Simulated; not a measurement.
The cluster MgC₄. Total charge 0; triplet. Geometry PBE0-D4/def2-SVP, that of the charge +1 doublet; atoms count from 1.

Cartesian coordinates in Å:
```
Mg 1.964 -1.717 -1.639
C -1.707 1.491 1.423
C 0.729 -0.636 -0.607
C -0.058 0.051 0.049
C -0.928 0.811 0.774
```

The structure comes from a short search, and lower isomers may exist.

**Question.** Estimate the Mulliken populations from the PBE0/def2-TZVP orbitals of the program.

**Answer.** 
```csv
atom,charge (e),spin (α − β)
Mg1,0.61,1.04
C2,-0.59,0.32
C3,0.01,0.43
C4,-0.40,-0.16
C5,0.36,0.36
```
Mulliken values depend strongly on the basis.

**Question.** Where does the spin sit?

**Answer.** Summed by element: Mg 1.04, C 0.96, of 2 unpaired in all. Largest on single atoms: Mg1 1.04, C3 0.43, C5 0.36.

**Question.** And the Mayer bond orders between heavy atoms (over 0.3)?

**Answer.** C2–C5 1.05 (1.22 Å); C3–C4 2.83 (1.23 Å); C4–C5 1.76 (1.36 Å).
